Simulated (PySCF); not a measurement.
Method: core-valence-separated Tamm–Dancoff BHandHLYP/aug-pcX-1 (pcseg-1 on H, def2-SVPD on Si) in PySCF, non-relativistic, gas phase, PBE0-D3(BJ)/def2-SVP geometry. BHandHLYP without relativity tends to put these K edges a few eV too low, so spacings mean more than positions.

Main lines of an unknown, eV (oscillator strength): C K: 285.0 (0.013), 285.3 (0.006), 285.6 (0.025), 285.9 (0.004), 286.1 (0.025); N K: 398.9 (0.017), 399.8 (0.030), 399.9 (0.031), 400.3 (0.016), 400.3 (0.018). Listed: the first five lines at most of each edge with a tenth or more of its strongest line's intensity; roots within 0.03 eV on the same or equivalent atoms are summed. Only the lowest roots were sought, and the top ones are left out.

Question: Which candidate gives them?
A. `CCN[SiH2]N`
B. `CC[SiH](N)N`

Answer: B. 

- `CC[SiH](N)N`: C K: 285.0 (0.013), 285.3 (0.006), 285.6 (0.025), 285.9 (0.004), 286.1 (0.025); N K: 398.9 (0.017), 399.8 (0.030), 399.9 (0.031), 400.3 (0.016), 400.3 (0.018). First C line listed at 285.0 eV, hole on the sp3 carbon bound to silicon; first N line listed at 398.9 eV, hole on the silicon-bound nitrogen.
- `CCN[SiH2]N`: C K: 285.2 (0.010), 285.9 (0.026), 286.0 (0.026), 286.3 (0.018), 286.5 (0.003); N K: 398.9 (0.008), 399.3 (0.016), 399.9 (0.031), 400.1 (0.014), 400.3 (0.023). First C line listed at 285.2 eV, hole on the methyl carbon; first N line listed at 398.9 eV, hole on the silicon-bound nitrogen.

One conformer each; other structures than these candidates weren't tested.

Conformer computed: `[CH3:1][CH2:2][SiH:3]([NH2:4])[NH2:5]`: C1–C2–Si3–N4 -57°, H–N4–Si3–C2 91°, H–N4–Si3–C2 -60°, H–N5–Si3–C2 -36°, H–N5–Si3–C2 180°.

Time and hardware: of two timed runs behind this (inputs of 15 atoms), the shorter needed 22 s of wall time and the longer 39 s, on one thread of Arm Neoverse N1 (where recorded). Some hosts were shared with other jobs.
